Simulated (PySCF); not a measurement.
How methods differ on the excitation energy of Po⁺

Po⁺ [Xe] 4f14 5d10 6s2 6p3 (4S) → Po⁺ [Xe] 4f14 5d10 6s1 6p4 (4P), as a difference of total energies. Calculation: PySCF 2.14, in aug-cc-pwCVTZ-PP with ECP60MDF; a scalar-relativistic core potential. Correlated levels: valence: 5s2 5p6 5d10 frozen. The calculations carry no spin-orbit coupling.

```tsv
method	excitation energy (cm⁻¹)
UHF	92554
MP2 (valence)	91698
SCS-MP2 (valence)	91511
CCSD (valence)	85714
CCSD(T) (valence)	79824
```

Spin-orbit coupling is strong in these open shells (close to jj coupling). The scalar numbers leave it out and a first-order estimate fails, so it can dominate the gap to the real levels.

The coupled-cluster amplitudes are large for the upper state (T1 above 0.03 or a double amplitude above 0.15), so a single reference is strained.
